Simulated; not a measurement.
The numbers below are computed, except where a source is named.
Coulomb parameter of the 6d shell of neutral darmstadtium in the model configuration [Rn] 5f14 6d8.5 7s1.5, as a second difference U = [E(n + 0.5) + E(n - 0.5) - 2 E(n)] / (0.5)^2 with all orbitals relaxed. "Bare": the charge of the atom changes with n. "Screened": the 7s shell takes up the change at fixed total charge, which measures U(6d,6d) + U(7s,7s) - 2 U(6d,7s). Code: a radial shooting solver on a logarithmic mesh with Libxc functionals. Model: Dirac Kohn-Sham, LDA (Slater exchange, Perdew-Wang correlation), spin-unpolarised, spherical densities, finite nucleus; open shells are shared between the two j in proportion to 2j + 1; Fermi nuclear charge, rms radius 6.05 fm (estimated from 0.836 A^(1/3) + 0.57 fm).

| case | configuration | E - E(n) (eV) |
|---|---|---|
| start | [Rn] 5f14 6d8.5 7s1.5 | 0.000 |
| bare +0.5 | [Rn] 5f14 6d9 7s1.5 | -2.207 |
| bare -0.5 | [Rn] 5f14 6d8 7s1.5 | 4.398 |
| screened +0.5 | [Rn] 5f14 6d9 7s1 | 1.045 |
| screened -0.5 | [Rn] 5f14 6d8 7s2 | -0.942 |

U(bare) = 8.765 eV, U(screened by 7s) = 0.413 eV. The step up makes a negative ion, whose loosely bound charge lowers the bare value.

Run times: 5 timed runs behind this took 0.18 to 0.21 s of wall time each (median 0.19 s), on one thread (processor not recorded).
